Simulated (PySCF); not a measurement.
C₂H₇NSi₂ (SMILES N[SiH2]C#C[SiH3]), singlet, at a GFN2-xTB geometry.

The PySCF input:
```python
from pyscf import gto, scf, dft
from pyscf.prop import polarizability

mol = gto.Mole()
mol.atom = '''
    Si    2.897459    0.484579    0.001538
    C     1.097694    0.093189    0.145583
    C    -0.080653   -0.169505    0.249590
    Si   -1.898907   -0.546918    0.365931
    N    -2.848877    0.098577   -0.921685
    H     3.050454    1.640386   -0.888611
    H     3.415821    0.795627    1.336870
    H     3.584650   -0.683168   -0.558460
    H    -2.067418   -1.999045    0.290126
    H    -2.415389    0.074832    1.586391
    H    -2.738532   -0.284735   -1.846584
    H    -2.969415    1.096690   -0.983547
'''
mol.basis = '6-31g'
mol.charge = 0
mol.spin = 0
mol.verbose = 4
mol.build()

mf = dft.RKS(mol)
mf.xc = 'b3lyp'
mf.kernel()
alpha = mf.Polarizability().polarizability()[2, 2]
print('alpha_zz =', alpha)
```

What is the computed Mulliken (on the basis functions themselves) charges in atom order (B3LYP/6-31G, polarisability in PySCF)?

Si1 0.55, C2 -0.31, C3 -0.25, Si4 0.79, N5 -0.92, H6 -0.09, H7 -0.09, H8 -0.09, H9 -0.10, H10 -0.10, H11 0.31, H12 0.31

Estimate the number of basis functions that B3LYP/6-31G, polarisability returns for this input.

67

Estimate the polarisability along z that B3LYP/6-31G, polarisability returns for this input.

53.4 bohr³

What is the computed nuclear repulsion energy (B3LYP/6-31G, polarisability)?

234.4251 Eh

Predict the HOMO-LUMO gap from B3LYP/6-31G, polarisability.

6.58 eV

Roughly what does it cost on one core?

about 23 core-seconds (a rough figure).
